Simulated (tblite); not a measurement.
C4H3F3O2P (charge -1).
Atom-mapped SMILES: `[CH:1]#[C:2][P@@:3](=[O:4])([O-:5])[CH2:6][C:7]([F:8])([F:9])[F:10]` (hydrogens: H11 on C1; H12, H13 on C6)

Structure used (GFN2-xTB), in Å, numbered top down from 1:
```
atom  x, y, z in Å
C1     0.593   -1.791    1.902
C2     0.800   -0.985    1.038
P3     1.349    0.238   -0.174
O4     1.392    1.589    0.431
O5     2.519   -0.296   -0.915
C6    -0.143    0.099   -1.327
C7    -1.311    0.825   -0.771
F8    -1.208    2.156   -0.823
F9    -2.466    0.556   -1.478
F10   -1.622    0.502    0.489
H11    0.363   -2.499    2.647
H12   -0.405   -0.947   -1.481
H13    0.135    0.553   -2.279
```

Method: GFN2-xTB as coded in tblite; computed harmonic values from a numerical Hessian at the method's own geometry, unscaled. Against measured fundamentals such values can be off by several per cent, at times by over 20. One conformer, not necessarily the lowest.

Harmonic wavenumbers (cm⁻¹): 35.3, 61.1, 95.4, 109.9, 124.9, 240.8, 264.0, 284.1, 338.0, 405.6, 412.0, 452.6, 477.0, 500.9, 584.3, 609.5, 644.2, 651.0, 713.9, 767.7, 837.2, 926.5, 978.9, 1103.0, 1168.2, 1174.3, 1232.3, 1267.9, 1417.7, 2210.1, 2986.0, 3003.3, 3337.3.

A = 1785, B = 882.2, C = 747.2 MHz; mass 170.982 u (most abundant isotopes); point group C1, symmetry number 1.

Zero-point energy?

Half the sum of the wavenumbers: 14707 cm⁻¹ = 175.94 kJ/mol.

Entropy at 200 K, 1 bar (ideal gas, RRHO, classical rotation)?

Translation 164.68, rotation 120.51, vibration 92.09: S = 377.3 J/(mol K).

And Cp and H(200 K) − H(0)?

Cp = 128.20 J/(mol K), of which vibrations give 94.94 (their classical limit is 33 R = 274.4); H(200 K) − H(0) = 16.40 kJ/mol without the zero-point energy, 9.75 from vibrations.

Blend soft modes into free rotors: weight 1/[1 + (100 cm⁻¹/ν̃)⁴] for the oscillator and the rest for a rotor with moment μB/(μ + B), μ = h/(8π²ν), B = 10⁻⁴⁴ kg m². What vibrational entropy results?

83.82 J/(mol K) in place of 92.09, which changes −T·S at 200 K by +1.65 kJ/mol.

Which modes carry the vibrational entropy at 200 K?

35.3 cm⁻¹: 19.73; 61.1 cm⁻¹: 15.22; 95.4 cm⁻¹: 11.61; 109.9 cm⁻¹: 10.48; 124.9 cm⁻¹: 9.48; 240.8 cm⁻¹: 4.71 J/(mol K); the other 27 give 20.87 together.

How do the functions run with temperature in this model?

| T (K) | S (J/(mol K)) | Cp (J/(mol K)) | H − H(0) (kJ/mol) | G − H(0) (kJ/mol) | ln q(vib) |
| --- | --- | --- | --- | --- | --- |
| 150 | 343.7 | 106.0 | 10.54 | -41.02 | 3.74 |
| 250 | 408.1 | 148.1 | 23.32 | -78.70 | 6.67 |
| 298.15 | 435.6 | 165.0 | 30.87 | -99.02 | 8.05 |
| 400 | 488.4 | 193.7 | 49.21 | -146.14 | 10.87 |
| 600 | 574.4 | 229.4 | 91.87 | -252.75 | 15.97 |
| 900 | 673.4 | 257.8 | 165.42 | -440.62 | 22.57 |

q(vib) and H(0) count from the zero-point level.

Hindered rotation and anharmonicity are outside this model. Other conformers, if any are populated, would add a mixing term that is left out. The structure is chiral; the term R ln 2 for an equal mix with its mirror image is left out.
